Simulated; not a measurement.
A made-up structure of CH$_{4}$BNS, singlet:

```xyz
8
angstrom
B 0.7467 1.3723 -0.1075
N -0.1477 0.3529 -0.1511
C -0.9344 -0.6020 -0.1736
S -0.6159 -2.2369 0.3933
H 0.7816 2.0722 0.8642
H -0.0074 0.1941 0.8467
H -1.9504 -0.5095 -0.5674
H 0.6459 -1.9947 0.7854
```

It is relaxed with PBE-D4/def2-SVP and then PBE0-D4/def2-TZVP. Atoms count as bonded within 1.22 times the sum of their covalent radii (H–H: 0.88 Å). The end point is not checked to be a true minimum.

Task: Does its bonding change? (A judgement: the text doesn't fix the answer.)

Result: Computed: No: no bond forms or breaks.

Where it ends: The first stage lowers the energy by 1.49 eV in 15 steps. It ends as CH₄BNS ([BH][NH][CH][SH]):
```
8
angstrom
B 0.5348 1.5999 -0.0043
N 0.0477 0.3669 0.3914
C -0.7551 -0.6218 -0.0331
S -0.8169 -2.1086 0.8310
H 0.1959 2.6874 0.3344
H 0.5734 0.0775 1.2253
H -1.2933 -0.4717 -0.9568
H 0.0318 -2.8812 0.1022
```

Labels in which every atom is bracketed show which atoms are joined, not bond orders.

For scale, one of the runs: PBE0-D4/def2-TZVP relaxation, 154 basis functions, launched by `dft run in.yaml --threads 2 --pin off --events-out ev --progress --plain --max-ram 4352MiB`. The run took about 51 s on 2 CPU threads of an Intel Xeon Platinum 8259CL (shared host).
